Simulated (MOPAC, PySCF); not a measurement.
[Zn(N(CH3)2)2], neutral singlet in the gas phase. 

Cartesian coordinates (Å):
```xyz
19

Zn    -0.2202     0.2579    -0.0125
N      0.9206     1.5544    -0.5694
C      0.7787     2.9404    -0.1803
C      1.8406     1.3577    -1.6688
H      1.7588     3.3863     0.1324
H      0.3877     3.5963    -1.0042
H      0.0853     3.0497     0.6806
H      1.5360     1.8978    -2.6054
H      2.8704     1.7250    -1.4197
H      1.9362     0.2821    -1.9293
N     -1.2510    -1.1237     0.5541
C     -2.5768    -1.3742     0.0324
C     -0.9599    -1.8650     1.7623
H     -2.7309    -2.4588    -0.2069
H     -3.3968    -1.0946     0.7475
H     -2.7557    -0.8082    -0.9064
H     -1.6603    -1.6288     2.6081
H     -1.0334    -2.9719     1.5985
H      0.0698    -1.6602     2.1249
```
Charge 0, spin multiplicity 1.

All levels are single points at this geometry (BP86-D3(BJ)/def2-SVP); Pople sets use spherical d functions. Orbital energies aren't observables, and empty levels follow the basis.

```csv
level,HOMO (eV),LUMO (eV),gap (eV),dipole (D),"vertical IE, Delta-SCF (eV)"
B3LYP-D3(BJ)/def2-TZVP in PySCF,-5.55,-0.55,5.00,0.26,–
PBE-D3(BJ)/def2-TZVP in PySCF,-4.52,-1.11,3.40,0.22,–
TPSSh-D3(BJ)/def2-TZVP in PySCF,-5.05,-0.58,4.47,0.25,–
B3LYP/3-21G in PySCF,-5.04,-0.02,5.02,0.35,–
B3LYP/6-311+G** (LANL2DZ on Zn) in PySCF,-5.44,-0.81,4.64,0.33,–
B3LYP/LANL2DZ in PySCF,-5.08,-0.31,4.77,0.44,–
BP86/6-31G* (LANL2DZ on Zn) in PySCF,-4.24,-1.04,3.20,0.25,–
M06-2X/6-31G* (LANL2DZ on Zn) in PySCF,-6.73,0.49,7.22,0.34,–
SVWN5/6-31G* (LANL2DZ on Zn) in PySCF,-4.24,-1.20,3.04,0.25,–
HF/6-31G* (LANL2DZ on Zn) in PySCF,-8.61,2.26,10.86,0.42,6.25
HF/STO-3G in PySCF,-4.51,6.83,11.34,0.08,–
AM1 in MOPAC,-8.65,0.80,9.45,0.42,–
PM6 in MOPAC,-7.72,0.29,8.01,0.47,–
```
